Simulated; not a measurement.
Species: Sr IV. Configuration: [Ar] 3d10 4s2 4p5. Calculated with a radial shooting solver on a logarithmic mesh with Libxc functionals: scalar-relativistic Kohn-Sham, LDA (Slater exchange, VWN5 correlation), spin-polarised, spherical densities, point nucleus; open shells are filled with parallel spins first (spin-orbit coupling, left out, can overturn this in heavy ions).

Normalised radial functions P(r) = r R(r), r in bohr:

r,3d down,4s up
0.002611,0.0000,0.0618
0.003427,0.0000,0.0776
0.004498,0.0001,0.0965
0.005904,0.0002,0.1183
0.007749,0.0005,0.1421
0.01017,0.0011,0.1661
0.01335,0.0023,0.1869
0.01752,0.0048,0.1986
0.023,0.0100,0.1932
0.03019,0.0206,0.1605
0.03963,0.0415,0.0910
0.05202,0.0807,-0.0184
0.06828,0.1512,-0.1551
0.08962,0.2695,-0.2817
0.1186,0.4581,-0.3348
0.1557,0.7103,-0.2428
0.2043,1.0042,0.0082
0.2682,1.2715,0.3287
0.352,1.4146,0.5234
0.462,1.3572,0.4045
0.6064,1.1021,-0.0440
0.796,0.7382,-0.6058
1.045,0.3927,-0.9654
1.371,0.1574,-0.9444
1.8,0.0441,-0.6353
2.363,0.0078,-0.2910
3.101,0.0008,-0.0850
4.071,0.0000,-0.0142
5.343,0.0000,-0.0012
7.014,0.0000,0.0000

3d down: eigenvalue -158.47 eV, 0 radial nodes, <r> = 0.497 bohr, 90 % of the charge inside 0.807 bohr. 4s up: eigenvalue -69.644 eV, 3 radial nodes at r = 0.0500, 0.203, 0.593 bohr, <r> = 1.32 bohr, 90 % of the charge inside 1.93 bohr.

Cost: the run behind this took 0.25 s of wall time on one thread (processor not recorded).
